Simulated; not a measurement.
The numbers below are computed, except where a source is named.
Md IV, configuration [Rn] 5f12. Level of theory: scalar-relativistic Kohn-Sham, LDA (Slater exchange, VWN5 correlation), spin-polarised, spherical densities, finite nucleus; open shells are filled with parallel spins first (spin-orbit coupling, left out, can overturn this in heavy ions); Fermi nuclear charge, rms radius 5.89 fm (estimated from 0.836 A^(1/3) + 0.57 fm) (a radial shooting solver on a logarithmic mesh with Libxc functionals).

Unscreened Slater integrals over Kohn-Sham orbitals (eV). They are taken over the spin-up orbitals.

F0(5f,5f): 24.067
F2(5f,5f): 11.932
F4(5f,5f): 7.7966
F6(5f,5f): 5.7283
F0(5f,6p): 18.410
F2(5f,6p): 7.8899
G2(5f,6p): 4.8908
G4(5f,6p): 3.6471
F0(5f,6s): 21.546
G3(5f,6s): 6.5057
F0(6p,6p): 16.079
F2(6p,6p): 8.8038
F0(6p,6s): 17.681
G1(6p,6s): 10.733
F0(6s,6s): 20.158

Derived for the open shells (J is the average intra-shell exchange parameter used in DFT+U). 5f: F4/F2 = 0.653, F6/F2 = 0.480, J = (286 F2 + 195 F4 + 250 F6)/6435 = 0.9891 eV.

The calculation behind this needed 0.35 s of wall time on one thread (processor not recorded).
